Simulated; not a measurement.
Values are calculated unless marked as measured or tabulated.
Polarisability of the lawrencium ion Lr+, [Rn] 5f14 7s2, at imaginary frequency. Level of theory: scalar-relativistic Kohn-Sham, LB94 model potential, spin-polarised, spherical densities, finite nucleus; Fermi nuclear charge, rms radius 5.95 fm (estimated from 0.836 A^(1/3) + 0.57 fm) (a radial shooting solver on a logarithmic mesh with Libxc functionals). Response by self-consistent Sternheimer equations with the Hartree and adiabatic LDA kernel, the relativistic mass of each level held fixed and spin-orbit coupling left out.

w (hartree)  alpha1(iw) (bohr^3)  alpha2(iw) (bohr^5)
0.00266                    37.84                533.4
0.0143                     37.74                528.2
0.0360                     37.23                501.9
0.0697                     35.69                437.0
0.118                      32.34                343.6
0.186                      26.93                253.9
0.280                      20.42                182.2
0.413                      14.40                125.6
0.605                      9.790                81.16
0.892                      6.572                48.73
1.35                       4.306                27.17
2.12                       2.627                13.83
3.59                       1.384                6.065
6.94                      0.5498                2.013
17.5                      0.1242               0.3788

Static values: alpha1 = 37.84 bohr^3 (5.607 angstrom^3; uncoupled 65.31), alpha2 = 533.5 bohr^5, alpha3 = 4224 bohr^7. C6 = 363.2, C8 = 18680, triple-dipole C9 = 9358 atomic units. One-pole (London) frequency 4 C6 / (3 alpha1^2) = 0.338 hartree, against 0.591 for minus the highest occupied eigenvalue.

Timing: the calculation behind this took 2.6 s of wall time on one thread (processor not recorded).
